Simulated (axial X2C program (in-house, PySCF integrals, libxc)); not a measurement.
# Testing model relations on AtCl⁺

A bond curve at the PBE0 level, two-component, was computed with an axial X2C code built on PySCF integrals (basis At dyall-cv3z [12s14p10d5f1g], Cl dyall-av3z [9s8p3d2f] (cores contracted in-house)) for the state Ω = 3/2 (⟨Sz⟩ = 0.53, ⟨Lz⟩ = 0.97 at PBE0). Its fit gives Re = 2.3742 Å, ωe = 380.5 cm⁻¹, ωexe = 1.14 cm⁻¹ and αe = 3.867e-04 cm⁻¹; the masses are 209.9871 and 34.9689 u. Two-component means X2C with spin–orbit coupling and atomic mean-field Coulomb and Gaunt terms.

Question: Find the reduced mass, Be and the force constant.

Answer: From the PBE0 values: μ = 29.9769 u. Be = 16.8576/(μ Re²) = 0.09976 cm⁻¹. k = 5.8918×10⁻⁷ μ ωe² = 2.56 mdyn/Å.

Question: Where do the fundamental and the first overtone lie?

Answer: ν(1←0) = ωe − 2ωexe = 378.2 cm⁻¹; ν(2←0) = 2ωe − 6ωexe = 754.2 cm⁻¹.

Question: Estimate the centrifugal constant by the Kratzer relation.

Answer: D = 4Be³/ωe² = 2.74e-08 cm⁻¹.

Question: A Morse curve ties αe to the other constants (Pekeris). How well does that hold?

Answer: αe(Morse) = 6Be²/ωe × (√(ωexe/Be) − 1) = 3.736e-04 cm⁻¹; the PBE0 curve gives 3.867e-04 cm⁻¹, a ratio of 0.97.

One determinant describes the state; a PBE0 search over occupations chose it and may have missed a lower one. Density functionals use the spin component along the axis (collinear). Without a current term, density functionals place determinants with orbital angular momentum somewhat too high.

Timing: the run behind this (2 atoms in its input) took 21 s on one thread of Arm Neoverse V1. The host was shared, so the time is rough.
